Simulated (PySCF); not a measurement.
Species: C8H7S (doublet state).
Geometry (GFN2-xTB, Å), atoms numbered from 1 in this order:
```xyz
16
C8H7S angstrom
C      4.1139   -0.2168    0.3367
C      2.7960   -0.0461    0.2344
C      1.5688    0.0766    0.1671
C      0.1923    0.2277    0.1001
C     -0.2202    1.1983   -0.7250
S     -0.4698    2.4189   -1.6569
C     -0.6513   -0.6433    0.9088
C     -1.9800   -0.7156    0.8621
C     -2.8576    0.0808   -0.0405
H      4.7932    0.3889   -0.2360
H      4.5275   -0.9621    0.9928
H     -0.0955   -1.2724    1.5897
H     -2.4787   -1.4019    1.5326
H     -3.8104   -0.4204   -0.1930
H     -2.3786    0.2329   -1.0072
H     -3.0571    1.0635    0.3904
```

The hyperfine couplings belong to this conformer and change with its torsions.

As a line formula: `[CH2]C#CC(=C=S)/C=C\C` [radical].

Method used: UKS B3LYP, pcH-1 on C H S, non-relativistic, mean-field spin-orbit, GIAO (PySCF 2.14.0). One conformer (not necessarily the lowest) at the GFN2-xTB geometry, without solvent, vibrations or thermal averaging. Couplings are sensitive to structure, and on GFN2-xTB geometries they can be far from those on DFT ones. The SCF solution wasn't tested for stability. ⟨S²⟩ is 0.784 where a pure state has 0.75.

Q: Match the computed a_iso(13C) values -54.8, +49.6, +42.6, +29.8, -29.8, +8.7, -5.2, +2.3 MHz with the sites C1; C2; C3; C4; C5; C7; C8; C9.

A: 
```json
{"site": "C1", "a_iso (MHz)": "+49.6", "ρ(0) (bohr⁻³)": "+0.0442", "position": "largest spin population", "distance from C1 (Å)": "0.00", "spin population": "+0.62", "largest |T| (MHz)": "94.1"}
{"site": "C2", "a_iso (MHz)": "-54.8", "ρ(0) (bohr⁻³)": "-0.0488", "position": "1 bond from C3", "distance from C1 (Å)": "1.33", "spin population": "-0.22", "largest |T| (MHz)": "19.9"}
{"site": "C3", "a_iso (MHz)": "+42.6", "ρ(0) (bohr⁻³)": "+0.0377", "position": "a main spin site", "distance from C1 (Å)": "2.57", "spin population": "+0.43", "largest |T| (MHz)": "68.1"}
{"site": "C4", "a_iso (MHz)": "-29.8", "ρ(0) (bohr⁻³)": "-0.0265", "position": "1 bond from C3", "distance from C1 (Å)": "3.95", "spin population": "-0.13", "largest |T| (MHz)": "16.0"}
{"site": "C5", "a_iso (MHz)": "+29.8", "ρ(0) (bohr⁻³)": "+0.0275", "position": "2 bonds from C3", "distance from C1 (Å)": "4.68", "spin population": "+0.24", "largest |T| (MHz)": "47.3"}
{"site": "C7", "a_iso (MHz)": "+8.7", "ρ(0) (bohr⁻³)": "+0.0077", "position": "2 bonds from C3", "distance from C1 (Å)": "4.82", "spin population": "+0.04", "largest |T| (MHz)": "4.0"}
{"site": "C8", "a_iso (MHz)": "-5.2", "ρ(0) (bohr⁻³)": "-0.0046", "position": "3 bonds from C3", "distance from C1 (Å)": "6.14", "spin population": "-0.06", "largest |T| (MHz)": "8.9"}
{"site": "C9", "a_iso (MHz)": "+2.3", "ρ(0) (bohr⁻³)": "+0.0020", "position": "4 bonds from C3", "distance from C1 (Å)": "6.99", "spin population": "0.00", "largest |T| (MHz)": "0.6"}
```

ρ(0) is the spin density at the nucleus and T the dipolar tensor; a_iso includes a spin–orbit part; entries for several nuclei are means. The largest Mulliken spin populations are on C1 (+0.62), C3 (+0.43), C5 (+0.24) and C2 (-0.22). Three atoms exceed +0.15. The positive populations add up to 1.47 and the negative ones to -0.47, together 2S = 1. The angles at C1 add up to 360.0°, so it is planar. Main spin sites, with 60 % or more of the largest population: C1, C3; positions count bonds from the nearest.

Examples of negative spin density at the nucleus (bohr⁻³): C2 (-0.0488), C4 (-0.0265) and H11 (-0.0094).

Nuclei that the bonding pattern makes equivalent are averaged, as if the motion that swaps them (rotation, inversion, ring flip) were fast. H10 and H11 aren't averaged: C1 is flat or nearly so (angle sum 360°), and its turn about the short C1–C2 bond (1.33 Å) is taken as slow. The three 1H nuclei of mean -3.9 MHz run from -7.9 to -1.0 MHz in the frozen geometry.

On one thread of an Arm Neoverse V1, on a shared host, this took 2.8 min of wall time (with the writing of density and orbital grids) and 1.0 GiB of memory at its peak.
